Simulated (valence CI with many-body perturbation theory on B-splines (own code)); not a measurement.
**Ts⁵²⁺: what the settings do**

Calculated by configuration interaction combined with many-body perturbation theory (CI+MBPT): five valence electrons over a frozen Dirac-Fock core [Kr] 4d10 4f14, a basis of 6 s, 6 p, 5 d, 3 f, 1 g functions for each j, with the one-electron correlation potential Σ1, the two-electron term Σ2, the three-electron term Σ3, Breit, model QED; selected CI, second order for the rest, scaled by the run's own slope (own B-spline code, finite nucleus).

No measured spectrum was set against this ion. As an estimate, large intervals hold to a few tenths of a per cent, small ones and those within an open d or f shell to about a per cent. The list stops below the first excitations out of the core. The start configuration was taken from a lighter ion of the sequence.

The reference run has the lowest level (5s^2 5p1/2^2 5p3/2) J=3/2 and an ionisation energy of 2349.17 eV. Its largest variational space holds 9994 state functions.

Levels are named by their leading jj configuration (3d3/2^4 stands for four electrons in 3d with j = 3/2), which in mixed levels can hold well under half, so a name can repeat and another be missing.

Changed runs:
A. Breit term on → off
B. correlating orbitals by l 3 3 3 2 1 → 4 4 3 0 0; logarithmic knot step 0.27 → 0.2
C. scale of Σ1 1 → 0; screening of Σ1 on → off
D. start configuration 5s2 5p3 → 5s2 5p4 (bad on purpose)

Excitation energies of the reference run in cm⁻¹, and shifts in cm⁻¹:

| Level | Reference | A | B | C |
| --- | --- | --- | --- | --- |
| (5s^2 5p1/2^2 5d3/2) J=3/2 | 1507360 | +1259 | +566 | -787 |
| (5s^2 5p1/2^2 5d5/2) J=5/2 | 2031670 | +7356 | +734 | -2658 |
| (5s^2 5p1/2 5p3/2^2) J=3/2 | 2898450 | +31960 | -296 | -11081 |
| (5s^2 5p1/2 5p3/2^2) J=5/2 | 2934230 | +32175 | +77 | -11065 |
| (5s^2 5p1/2 5p3/2^2) J=1/2 | 2988620 | +31765 | +319 | -11093 |
| Ionisation energy (eV) | 2349.17 | +2.13 | -0.09 | -2.38 |

Run D: It gave no result: the electrons of core and valence do not add up to the charge. The program said: "core and valence hold 66 electrons, the ion has 65".

Time and hardware: 4 of the runs behind this took 1.8 to 2.1 min of wall time each, on one thread of Arm Neoverse N1. The hosts were shared with other jobs.
